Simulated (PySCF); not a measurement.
The multiplicity was assumed; other spin states weren't computed.

Z-matrix (Å, degrees):
```
O
P 1 1.6768
P 1 1.6768 2 127.60
O 3 1.6767 1 99.07 2 50.40
O 2 1.6768 1 99.07 3 -50.39
P 5 1.6768 2 127.60 1 50.40
O 6 1.6768 5 99.07 2 50.40
O 2 1.6768 1 99.07 3 50.40
P 8 1.6768 2 127.60 1 -50.39
O 9 1.6767 8 99.07 2 50.39
```
Charge 0, spin multiplicity 1.

Problem. Estimate the dipole moment, total energy and HOMO–LUMO gap that PySCF with ωB97X-D3(BJ)/def2-SVP // B3LYP-D3(BJ)/def2-SVP returns for this input.

Solution. 
```
Property             Result
-------------  ------------
dipole moment        0.00 D
total energy   -49424.86 eV
HOMO–LUMO gap      11.42 eV
```
